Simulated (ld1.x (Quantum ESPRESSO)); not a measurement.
## Cutoff test, neodymium (Nd), RRKJ

ld1.x (Quantum ESPRESSO) 7.5 input, shortened:

```
&input
   title='Nd', zed=60., rel=1, dft='PZ', iswitch=3,
   config='[Xe] 4f4 5d1 6s1 6p0'
 /
 &inputp
   pseudotype=2, tm=.false., rho0=0.02, lloc=-1, rcloc=1.95,
   nlcc=.true., rcore=0.50
 /
4
5S  1  0   2.00   0.00  1.50  1.50  0.0
5P  2  1   6.00   0.00  2.05  2.05  0.0
5D  3  2   1.00   0.00  4.00  4.00  0.0
4F  4  3   4.00   0.00  1.00  1.00  0.0
 &test
   configts(1)='4f4 5s2 5p6 5d1 6s1 6p0'
 /
```

Occupied shells without a wave of their own: 6s. They enter only through the test configuration that unscreens the potential, and ld1.x also counts them in the model core charge.

The pseudo-atom Hamiltonian at the reference potential is diagonalised in spherical Bessel functions j_l(qr) that vanish at 20 bohr, with q² up to the cutoff. All-electron valence levels (Ry): 5s -2.8951, 6s -0.2389, 5p -1.5466, 6p -0.0808, 5d -0.1039, 4f -0.0630.

Problem. How do the lowest levels (Ry) of each channel move with the cutoff, and are there ghosts?

Solution.

```csv
cutoff (Ry),s #1,s #2,p #1,p #2,d #1,d #2,f #1,Σ f·Δε (mRy)
8,-2.3604,-0.1882,-1.4820,-0.0774,-0.1023,0.0447,0.0863,2108.4
15,-2.7028,-0.2185,-1.5012,-0.0790,-0.1039,0.0445,0.0863,1276.8
25,-2.8348,-0.2323,-1.5394,-0.0807,-0.1039,0.0445,0.0863,769.5
35,-2.8395,-0.2328,-1.5464,-0.0810,-0.1039,0.0445,0.0863,717.3
50,-2.8727,-0.2368,-1.5466,-0.0810,-0.1039,0.0445,0.0863,646.1
70,-2.8932,-0.2393,-1.5467,-0.0810,-0.1039,0.0445,0.0863,602.1
100,-2.8950,-0.2396,-1.5467,-0.0810,-0.1039,0.0445,0.0862,598.0
140,-2.8952,-0.2396,-1.5467,-0.0810,-0.1039,0.0445,0.0854,594.3
180,-2.8952,-0.2396,-1.5467,-0.0810,-0.1039,0.0445,-0.0479,61.2
260,-2.8952,-0.2396,-1.5467,-0.0810,-0.1039,0.0445,-0.0628,1.4
400,-2.8952,-0.2396,-1.5467,-0.0810,-0.1039,0.0445,-0.0632,0.0
```

Result: no extra level below or beside the all-electron valence levels (s, p, d, f tested); 10 mRy is reached at 200 Ry and 1 mRy at 300 Ry.

ld1.x takes every shell without a wave as core, so the model core holds the 6s electrons as well and exchange and correlation see them twice. This cancels in the reference configuration, but the file is broken for other ones, and its errors say nothing about a proper core correction. 1 of 9 tests not solved or not reliable.

The calculation behind this took 2.7 s of wall time on one thread (processor not recorded).
